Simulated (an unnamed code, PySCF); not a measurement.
Stretching the Al1–H2 bond in C2H5Al (SMILES C=[CH][AlH2]) (multiplicity 1 held, fragments rigid). Energies count from the point at 1.582 Å.
Geometry at that point (charge 0, multiplicity 1):
```xyz
8

Al    -0.13640     0.16293     1.16258
H     -0.81514     1.59102     1.21762
H      0.17826    -0.64445     2.48572
C      0.29152    -0.55238    -0.58963
C      0.01803     0.14494    -1.69878
H      0.75945    -1.52587    -0.73006
H      0.24169    -0.21990    -2.69844
H     -0.44827     1.12572    -1.65786
```

R- and RO- levels are restricted; in cc, def2 and unpolarised 6-31G sets they are followed outwards from rest. Unrestricted levels (U-) break spin symmetry where that is lower. Active spaces are followed from a long bond inwards. Levels need not reach the same state.

Cores are frozen in the correlated methods. Rows in 6-31G* carry no dispersion term and start afresh at each structure (6-31G* with six Cartesian d functions). MP2/6-31G* freezes PySCF's default core.

Codes used: unnamed code; PySCF for 6-31G* rows. Each number belongs to the level named beside it.

```json
[
 {"level": "R-PBE/cc-pV(T+d)Z", "energy at R = 5.063 Å (kcal/mol)": "106.41"},
 {"level": "U-PBE/cc-pV(T+d)Z", "energy at R = 5.063 Å (kcal/mol)": "83.12"},
 {"level": "U-r2SCAN/cc-pV(T+d)Z", "energy at R = 5.063 Å (kcal/mol)": "84.64"},
 {"level": "U-wB97X-V/cc-pV(T+d)Z", "energy at R = 5.063 Å (kcal/mol)": "___"},
 {"level": "R-MP2/6-31G*", "energy at R = 5.063 Å (kcal/mol)": "___"},
 {"level": "R-CCSD(T)/cc-pV(T+d)Z", "energy at R = 5.063 Å (kcal/mol)": "75.24"},
 {"level": "FIC-NEVPT4(SD) on CASSCF(2,2)/cc-pV(T+d)Z", "energy at R = 5.063 Å (kcal/mol)": "87.54"},
 {"level": "FIC-MRCISD on CASSCF(2,2)/cc-pV(T+d)Z", "energy at R = 5.063 Å (kcal/mol)": "86.28"},
 {"level": "FIC-MRCISD+Q on CASSCF(2,2)/cc-pV(T+d)Z", "energy at R = 5.063 Å (kcal/mol)": "88.03"}
]
```

The R-CCSD(T) value lies well below the multireference ones because coupled cluster on a closed-shell reference breaks down at so long a bond: it is a failure of the method, not the bond's true energy.

Problem. What belongs in the gaps?

Solution. 
- U-wB97X-V/cc-pV(T+d)Z, energy at R = 5.063 Å (kcal/mol): 90.01
- R-MP2/6-31G*, energy at R = 5.063 Å (kcal/mol): 113.29

Doubts at one or more of the structures used: a restricted determinant that unrestricted orbitals would lower (R-PBE/cc-pV(T+d)Z, R-MP2/6-31G*, R-CCSD(T)/cc-pV(T+d)Z); a spin-contaminated determinant (U-PBE/cc-pV(T+d)Z, U-r2SCAN/cc-pV(T+d)Z, U-wB97X-V/cc-pV(T+d)Z); other coupled-cluster roots lie near (R-CCSD(T)/cc-pV(T+d)Z); T1 above 0.05 (R-CCSD(T)/cc-pV(T+d)Z).
